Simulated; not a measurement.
System: hydrogen fluoride with 1 H2O, sum formula H₃OF, net charge 0, singlet state. 
Structure (B3LYP-D3(BJ)/def2-TZVP minimum search):
```xyz
5

F      0.4907     0.3324    -1.2712
H      0.0969     0.1289    -0.4371
O     -0.5016    -0.2696     1.0929
H     -0.3958    -1.1993     1.3235
H     -0.1045     0.2356     1.8112
```

Parts of the frozen-core correlation energy in STO-3G (hartree). Frozen orbitals: 2; correlated occupied orbitals by spin: 8 and 8; virtual: 3 and 3. No spin-orbit coupling. Non-relativistic.

```tsv
term	value
reference (HF)	-173.54850
MP2 opposite-spin	-0.05165
MP2 same-spin	-0.00315
CCSD correlation	-0.07583
(T)	-0.00022
FCI minus CCSD(T)	-0.00009
T1 diagnostic	0.005
largest doubles amplitude	0.077
```
